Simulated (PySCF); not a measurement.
## Two-component Hartree-Fock for Pu(76+) (plutonium, charge +76)

Start: [Ar]. Calculated with PySCF 2.14 in an uncontracted even-tempered set (17 s from 10 bohr⁻², ratio 2.6; 15 p from 14 bohr⁻², ratio 2.6; 5 d from 14 bohr⁻², ratio 2.8; 3 f from 210 bohr⁻², ratio 2.8): generalised Hartree-Fock with the X2C-1e Hamiltonian and a Gaussian nucleus; spin-orbit coupling (SO) screened by Boettger's factors.

```json
{"spinor shell": "1s1/2", "electrons": "2", "ε, screened SO (eV)": "-129217.8", "weight of nominal j (screened SO)": "1.000", "rms radius, screened SO (bohr)": "0.0148"}
{"spinor shell": "2s1/2", "electrons": "2", "ε, screened SO (eV)": "-29782.2", "weight of nominal j (screened SO)": "1.000", "rms radius, screened SO (bohr)": "0.0593"}
{"spinor shell": "2p1/2", "electrons": "2", "ε, screened SO (eV)": "-29002.6", "weight of nominal j (screened SO)": "1.000", "rms radius, screened SO (bohr)": "0.0495"}
{"spinor shell": "2p3/2", "electrons": "4", "ε, screened SO (eV)": "-24675.1", "weight of nominal j (screened SO)": "1.000", "rms radius, screened SO (bohr)": "0.0590"}
{"spinor shell": "3s1/2", "electrons": "2", "ε, screened SO (eV)": "-11704.5", "weight of nominal j (screened SO)": "1.000", "rms radius, screened SO (bohr)": "0.145"}
{"spinor shell": "3p1/2", "electrons": "2", "ε, screened SO (eV)": "-11385.4", "weight of nominal j (screened SO)": "1.000", "rms radius, screened SO (bohr)": "0.136"}
```

(1) Where does 3p3/2 lie, and what is the 3p spin-orbit splitting (screened SO)?

```json
{"quantity": "E (hartree)", "screened SO": "-22470.60360"}
{"quantity": "M_J", "screened SO": "0"}
{"quantity": "⟨J²⟩", "screened SO": "0.000"}
{"quantity": "⟨L²⟩", "screened SO": "0.173"}
{"quantity": "⟨S²⟩", "screened SO": "0.173"}
```

Breit and QED terms are absent; they matter most for the inner s and p1/2 levels.

Densities and radii are taken from the X2C orbitals without a picture-change correction, which distorts them close to the nucleus.

## Answers

(1) At -10233.6 eV, 1151.8 eV above 3p1/2.
